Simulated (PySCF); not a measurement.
NMR data sheet: ethyl tert-amyl ether

* Formula: C7H16O
* SMILES: CCOC(C)(C)CC
* InChI: InChI=1S/C7H16O/c1-5-7(3,4)8-6-2/h5-6H2,1-4H3
* Point group of the computed structure: C1
* Degrees of unsaturation: 0
* Carbon signals: 6
* Proton signals: 5

Molfile (atoms numbered from 1):
```
C7H16O
     RDKit          3D

 24 23  0  0  0  0  0  0  0  0999 V2000
    2.5922   -1.2111    0.9254 C   0  0  0  0  0  0  0  0  0  0  0  0
    1.7210   -0.3759   -0.0024 C   0  0  0  0  0  0  0  0  0  0  0  0
    0.5549   -0.0269    0.7100 O   0  0  0  0  0  0  0  0  0  0  0  0
   -0.4807    0.6671    0.0193 C   0  0  0  0  0  0  0  0  0  0  0  0
   -1.4862    1.0181    1.1207 C   0  0  0  0  0  0  0  0  0  0  0  0
    0.0265    1.9646   -0.6277 C   0  0  0  0  0  0  0  0  0  0  0  0
   -1.1405   -0.2119   -1.0660 C   0  0  0  0  0  0  0  0  0  0  0  0
   -1.6175   -1.5627   -0.5440 C   0  0  0  0  0  0  0  0  0  0  0  0
    2.0620   -2.1116    1.2229 H   0  0  0  0  0  0  0  0  0  0  0  0
    2.8287   -0.6409    1.8192 H   0  0  0  0  0  0  0  0  0  0  0  0
    3.5139   -1.4893    0.4218 H   0  0  0  0  0  0  0  0  0  0  0  0
    2.2713    0.5236   -0.3145 H   0  0  0  0  0  0  0  0  0  0  0  0
    1.4767   -0.9575   -0.9019 H   0  0  0  0  0  0  0  0  0  0  0  0
   -1.7303    0.1282    1.6915 H   0  0  0  0  0  0  0  0  0  0  0  0
   -2.3932    1.4356    0.6935 H   0  0  0  0  0  0  0  0  0  0  0  0
   -1.0434    1.7422    1.7989 H   0  0  0  0  0  0  0  0  0  0  0  0
    0.6148    2.5318    0.0902 H   0  0  0  0  0  0  0  0  0  0  0  0
    0.6406    1.7586   -1.5016 H   0  0  0  0  0  0  0  0  0  0  0  0
   -0.8200    2.5698   -0.9405 H   0  0  0  0  0  0  0  0  0  0  0  0
   -1.9794    0.3438   -1.4887 H   0  0  0  0  0  0  0  0  0  0  0  0
   -0.4208   -0.3734   -1.8723 H   0  0  0  0  0  0  0  0  0  0  0  0
   -2.4806   -1.4482    0.1059 H   0  0  0  0  0  0  0  0  0  0  0  0
   -0.8238   -2.0454    0.0209 H   0  0  0  0  0  0  0  0  0  0  0  0
   -1.8979   -2.2089   -1.3730 H   0  0  0  0  0  0  0  0  0  0  0  0
  1  2  1  0
  2  3  1  0
  3  4  1  0
  4  5  1  0
  4  6  1  0
  4  7  1  0
  7  8  1  0
  1  9  1  0
  1 10  1  0
  1 11  1  0
  2 12  1  0
  2 13  1  0
  5 14  1  0
  5 15  1  0
  5 16  1  0
  6 17  1  0
  6 18  1  0
  6 19  1  0
  7 20  1  0
  7 21  1  0
  8 22  1  0
  8 23  1  0
  8 24  1  0
M  END
```

Theoretical values (PySCF 2.14): geometry: GFN2-xTB, σ from GIAO-PBE0/pcSseg-1. One conformer, relativity neglected, averaged over atoms made equivalent by symmetry, fast rotation or ring inversion, isolated molecule.

References, each an isolated molecule treated in the same way: TMS for 1H (31.72 ppm) and 13C (186.93 ppm); 17O (336.08 ppm) vs H2O.

```tsv
carbon	δC, type	δH (multiplicity)	HMBC from (2–3 bonds)	span of the C tensor (ppm)
C1	18.5, CH3	1.26 (t)	H12/H13	33
C2	59.7, CH2	3.44 (q)	H9/H10/H11	65
C4	75.9, C	–	H12/H13, H20/H21, H14/H15/H16/H17/H18/H19, H22/H23/H24	64
C5/C6	29.4, CH3	1.18 (s)	H20/H21, H14/H15/H16/H17/H18/H19	54
C7	32.5, CH2	1.49 (q)	H14/H15/H16/H17/H18/H19, H22/H23/H24	40
C8	9.1, CH3	0.98 (t)	H20/H21	18
```

Other nuclei:
```csv
atoms,nucleus,environment,δ (ppm),σ (ppm)
O3,17O,ether oxygen,71.9,264.2
```

1. Carbon types of the structure: 1 × C, 2 × CH2, 4 × CH3, which accounts for all hydrogens.
2. δC 75.9: fully substituted sp3 carbon bonded to O; pulled downfield by the heteroatom.
3. δC 59.7: sp3 CH2 bonded to O; the inductive effect lowers its shielding.
4. δC 32.5: sp3 CH2; aliphatic region, no heteroatom directly attached.
5. δC 29.4, 18.5, 9.1: methyl carbon; a saturated carbon with 1 carbon neighbour and no heteroatom attached.
6. δH 3.44: hydrogen on an sp3 CH2 bonded to O; its carbon carries O, which withdraws density.

Shifts are as computed. Against solution values, carbons near 30 ppm lie about +3 ppm off and those near 130 ppm about +5 ppm. Of 1211 compounds with measured shifts, 218 miss one by over three times the rms of a fit or turn the order of signals round; such compounds aren't used in these exercises. Experimental scales use liquid or dissolved standards, which lie at an offset from isolated H2O (liquid H2O: subtract about 36 ppm). Multiplicities follow the n + 1 count of equivalent neighbours, as no J values were calculated; m marks all less simple cases, F and P coupling included.

Run time: the PBE0/pcSseg-1 NMR shielding run behind this (24 atoms in its input) took 54 s on one thread of Intel Xeon Platinum 8488C, with a peak memory of 1 GiB. The host was shared, so the time is rough.
